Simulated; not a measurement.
Reactions of CH₅AlClFOSi (`C[Si](F)(Cl)[O][AlH2]`).

Isolated molecules relaxed with PBE0-D4/def2-TZVP; ΔE leaves out vibrations. CCSD(T)/CBS is the MP2 limit (def2-TZVPP, def2-QZVPP) plus CCSD(T) − MP2 in def2-TZVPP, frozen cores. This one scheme is used for every species. Double bonds are as drawn, so ΔE can hold a change between cis and trans. Functionals use def2-TZVPP. def2 core potentials past Kr. For Se, Sn outer-core shells are correlated without core-valence functions, which leaves a few kJ/mol of doubt a bond. Scalar relativity is left out up to krypton. Each species was taken in one conformer, which may not be the lowest.

```
                                                                              reaction  PBE-D4 (kJ/mol)
                    `C[Si](F)(Cl)[O][AlH2]` + `NCF` → `FC[NH][AlH2]` + `C[Si](O)(F)Cl`               65
`C[Si](F)(Cl)[O][AlH2]` + `N[Si]1(Cl)CO1` → `[AlH2][NH][Si]1(Cl)CO1` + `C[Si](O)(F)Cl`               51
        `C[Si](F)(Cl)[O][AlH2]` + `C/N=C/[SeH]` → `C/N=C\[Se][AlH2]` + `C[Si](O)(F)Cl`               29
          `C[Si](F)(Cl)[O][AlH2]` + `[SH][SnH3]` → `[AlH2][S][SnH3]` + `C[Si](O)(F)Cl`               24
                    `C[Si](F)(Cl)[O][AlH2]` + `NCN` → `NC[NH][AlH2]` + `C[Si](O)(F)Cl`               56
                    `C[Si](F)(Cl)[O][AlH2]` + `CCO` → `CCO[Si](C)(F)Cl` + `[OH][AlH2]`               16
```

(1) Give the CCSD(T)/CBS values in the same order. (Estimate.)

Largest T1 diagnostic: 0.013, for `[AlH2][S][SnH3]`.

## Answers

(1) The calculation gave: 73, 59, 42, 34, 66, 20 kJ/mol.

Wall times of runs on species here (5 to 15 atoms): PBE-D4/def2-TZVPP single point (15 runs), 0.7 to 3.9 s each on 2 to 4 threads, plus one NVIDIA H100 GPU for one of the runs; CCSD(T)/def2-TZVPP single point (15 runs), 2.9 s to 8.6 min each on 2 to 4 threads, plus one NVIDIA H100 GPU for one of the runs. They ran on various AMD EPYC and Arm Neoverse processors (where recorded). Some hosts and some GPUs were shared, and the program was a development build.
